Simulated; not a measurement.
Reactions of C₃H₆ClF (`CCC(F)Cl`).

Gas-phase electronic energies from the program, PBE0-D4/def2-TZVP geometries. CBS: MP2 limit from def2 TZ/QZ plus the TZ coupled-cluster correction, frozen cores. This one scheme is used for every species. For Br, Ti outer-core shells are correlated without core-valence functions, which leaves a few kJ/mol of doubt a bond. Scalar relativity is left out up to krypton. One conformer a species, not always the lowest.

```csv
reaction,CCSD(T)/CBS(def2) (eV)
`CCC(F)Cl` + HCl → `CCC(Cl)Cl` + H–F,-0.09
`CCC(F)Cl` + H₂O → `CCC(O)F` + HCl,?
`CCC(F)Cl` → `CCCl` + `[CH]F`,?
`CCC(F)Cl` + silanol → `FC(Cl)O[SiH3]` + ethane,0.28
`CCC(F)Cl` + HBr → `FC(Cl)CBr` + CH₄,?
`CCC(F)Cl` + H₂O → `CCC(O)Cl` + H–F,-0.09
`CCC(F)Cl` + `[OH][Ti]([SH])([Cl])[Cl]` → `C[S][Ti]([OH])([Cl])[Cl]` + `CC(F)Cl`,0.07
`CCC(F)Cl` → `CC(F)CCl`,-0.01
`CCC(F)Cl` + `C=[CH][ZnH]` → `C=[CH][Zn][CH3]` + `CC(F)Cl`,-0.32
```

Question: Fill in the missing values. (Best estimate.)

Answer: Computed: `CCC(F)Cl` + H₂O → `CCC(O)F` + HCl: -0.08 eV; `CCC(F)Cl` → `CCCl` + `[CH]F`: +3.99 eV; `CCC(F)Cl` + HBr → `FC(Cl)CBr` + CH₄: +0.16 eV.

Largest T1 diagnostic: 0.026, for `[OH][Ti]([SH])([Cl])[Cl]`, so its coupled-cluster energy is less sure.

Wall-clock times of runs on species here: PBE0-D4/def2-TZVP vibrational analysis (19 runs), 0.8 s to 3.8 min each. They ran on 2 to 4 threads of various AMD EPYC, Arm Neoverse and Intel Xeon processors (where recorded). Some shared hosts; development build.
